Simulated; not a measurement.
```yaml
crystal:
  periodic: [false, false, false]
  atoms:
    - {symbol: Fe, position_ang: [1.041212, 0.481079, 0.890339]}
    - {symbol: C, position_ang: [-0.475384, 0.558804, 2.299344]}
    - {symbol: C, position_ang: [0.601735, 1.435721, 2.655834]}
    - {symbol: C, position_ang: [1.794454, 0.645847, 2.830711]}
    - {symbol: C, position_ang: [1.437079, -0.721816, 2.587451]}
    - {symbol: C, position_ang: [0.050044, -0.788884, 2.275101]}
    - {symbol: H, position_ang: [-1.515912, 0.858818, 2.123466]}
    - {symbol: H, position_ang: [0.528134, 2.524749, 2.770618]}
    - {symbol: H, position_ang: [2.795134, 1.017586, 3.078740]}
    - {symbol: H, position_ang: [2.139477, -1.562853, 2.549435]}
    - {symbol: H, position_ang: [-0.509158, -1.699817, 2.028638]}
    - {symbol: Cl, position_ang: [2.807694, -0.554230, -0.153701]}
    - {symbol: C, position_ang: [1.511280, 1.974620, 0.126081]}
    - {symbol: O, position_ang: [1.829377, 2.985504, -0.356875]}
    - {symbol: P, position_ang: [-0.175800, -0.126995, -0.774399]}
    - {symbol: C, position_ang: [-1.890148, -0.398690, -0.835768]}
    - {symbol: C, position_ang: [-2.552425, -0.779099, -2.011262]}
    - {symbol: C, position_ang: [-1.916411, -0.955130, -3.251314]}
    - {symbol: C, position_ang: [-0.532320, -0.772280, -3.426906]}
    - {symbol: C, position_ang: [0.348753, -0.408375, -2.404160]}
    - {symbol: H, position_ang: [-2.469879, -0.274546, 0.092204]}
    - {symbol: H, position_ang: [-3.641477, -0.945449, -1.956239]}
    - {symbol: H, position_ang: [-2.525354, -1.248312, -4.119627]}
    - {symbol: H, position_ang: [-0.110308, -0.933286, -4.433391]}
    - {symbol: H, position_ang: [1.430174, -0.312964, -2.584308]}
basis:
  gaussian: {orbitals: def2-TZVP}
total_charge: 1
magnetization: {spin_polarized: true, initial_magnetization: 1}
hamiltonian: {xc: pbe0, dispersion: d4}
scf: {omitted_lower_state_checks: [starts]}
output: {orbitals: {seedname: orbitals}}
```

```sh
$ dft run in.yaml --threads 6 --pin off --events-out ev --progress --plain --max-ram 7833MiB
```

Question: Does this run fit into the memory that it is given?

Answer: No. It has 551 basis functions, and the program plans for 11 GiB where 8 GiB are given.

Time and hardware: the PBE0-D4/def2-TZVP single point behind this (25 atoms in its input) lasted 21 s of wall time on 6 threads of Intel Xeon at 2.5 GHz. The host was shared, so the time is rough. The program was a development build.
